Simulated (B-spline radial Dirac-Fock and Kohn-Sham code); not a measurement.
# Photoelectron lines of Bk at 630 eV

System: neutral berkelium in the configuration 1s2 2s2 2p6 3s2 3p6 3d10 4s2 4p6 4d10 4f14 5s2 5p6 5d10 5f9 6s2 6p6 7s2.

The computed values come from a radial finite-basis atomic code: a relativistic central-field model (Hartree-Slater potential of the initial state, Latter tail, multipole expansion of the photon field, Dirac-Fock thresholds). The asymmetry parameter β is from the dipole term alone. Kinetic energies are from the vacuum level. Open shells are spread statistically over j, without multiplet splitting.

| subshell | electrons | binding (eV) | kinetic (eV) | σ (kb) | β |
| --- | --- | --- | --- | --- | --- |
| 4f5/2 | 6 | 516.6 | 113.4 | 1170 | 0.84 |
| 4f7/2 | 8 | 501.7 | 128.3 | 1880 | 0.65 |
| 5s | 2 | 409.0 | 221.0 | 31.1 | 0.79 |
| 5p1/2 | 2 | 331.9 | 298.1 | 22.8 | -0.04 |
| 5p3/2 | 4 | 254.4 | 375.6 | 116 | 0.30 |
| 5d3/2 | 4 | 139.2 | 490.8 | 88.1 | -0.12 |
| 5d5/2 | 6 | 127.5 | 502.5 | 149 | 0.43 |
| 5f5/2 | 3.86 | 7.00 | 623.0 | 102 | 0.58 |
| 5f7/2 | 5.14 | 5.46 | 624.5 | 132 | 0.64 |
| 6s | 2 | 62.14 | 567.9 | 8.31 | 1.17 |
| 6p1/2 | 2 | 37.45 | 592.5 | 4.85 | 0.29 |
| 6p3/2 | 4 | 24.91 | 605.1 | 19.2 | 0.65 |
| 7s | 2 | 5.13 | 624.9 | 0.691 | 1.22 |

Branching ratios of the spin-orbit partners (statistical value in brackets): 4f 1.60 (1.33), 5p 5.10 (2.00), 5d 1.69 (1.50), 5f 1.29 (1.33), 6p 3.97 (2.00).

Run: 17 s of CPU time on 1 thread of Neoverse-N1 (shared host), peak memory 0.53 GiB.
